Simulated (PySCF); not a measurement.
Al(Me)(OH)2(OH2) (CH7AlO3), SMILES O.[CH3][Al]([OH])[OH] (of its parts, which are bonded in the computed structure), neutral, multiplicity 1.

The structure is a stationary point at PBE0-D3(BJ)/def2-SVP. The values are those of a single conformer.

Two levels are set side by side: TDA-PBE/def2-SVPD (PySCF) and TDA-PBE0/def2-SVPD (PySCF). Vertical, same geometry. The lowest singlet is HOMO→LUMO 99 % with PBE and HOMO→LUMO 98 % with the other functional; states are paired by order. Differences are taken from unrounded values.

```
quantity                               TDA-PBE
-------------------------------------  -------
lowest singlet excitation (eV)            5.45
lowest triplet excitation (TDA) (eV)      5.21
first bright state (f over 0.05) (eV)     5.45
its oscillator strength                   0.10
```

Q: These are the TDA-PBE values. What does TDA-PBE0 give? (The exact figures need the calculation; the answer reports its results.)

A: 
| quantity | TDA-PBE0 | TDA-PBE minus TDA-PBE0 |
|---|---|---|
| lowest singlet excitation (eV) | 6.43 | -0.98 |
| lowest triplet excitation (TDA) (eV) | 6.12 | -0.91 |
| first bright state (f over 0.05) (eV) | 6.43 | -0.98 |
| its oscillator strength | 0.13 | -0.04 |

Functionals without exact exchange tend to place singlet excitations lower, as here. Differences between two approximate levels are no errors against the true value.

Rough cost on one machine, each run with all the roots and properties that it gave: TDA-PBE0 against TDA-PBE about 2 times.
